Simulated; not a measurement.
Reactions of CH$_{5}$NbO$_{3}$, SMILES `[CH3][Nb](=[O])([OH])[OH]`.

Isolated molecules relaxed with PBE0-D4/def2-TZVP; ΔE leaves out vibrations. CBS: MP2 limit from def2 TZ/QZ plus the TZ coupled-cluster correction, frozen cores. This one scheme is used for every species. Elements past krypton have def2 core potentials. For Nb outer-core shells are correlated without core-valence functions, which leaves a few kJ/mol of doubt a bond. Each species was taken in one conformer, which may not be the lowest.

Order these by ΔE at CCSD(T)/CBS, lowest first. (Best estimate.)
A. `[CH3][Nb](=[O])([OH])[OH]` + HCl → `[O]=[Nb]([OH])([OH])[Cl]` + CH₄
B. `[CH3][Nb](=[O])([OH])[OH]` + NH₃ → `[NH2][Nb](=[O])([OH])[OH]` + CH₄
C. `[CH3][Nb](=[O])([OH])[OH]` + CH₄ → `[CH3][Nb]([CH3])(=[O])[OH]` + H₂O
D. `[CH3][Nb](=[O])([OH])[OH]` + H₂O → `[O]=[Nb]([OH])([OH])[OH]` + CH₄
E. `[CH3][Nb](=[O])([OH])[OH]` + H–F → `[CH3][Nb](=[O])([OH])[F]` + H₂O

A (-42.4 kcal/mol), D (-33.8 kcal/mol), B (-18.1 kcal/mol), E (-7.8 kcal/mol), C (+41.8 kcal/mol).

Largest T1 diagnostic: 0.022, for `[O]=[Nb]([OH])([OH])[OH]`.

Wall times of runs on species here: PBE0-D4/def2-TZVP vibrational analysis (10 runs), 0.8 s to 2.3 min each. They ran on 2 to 8 threads of various AMD EPYC, Arm Neoverse and Intel Xeon processors (where recorded). Some shared hosts; development build.
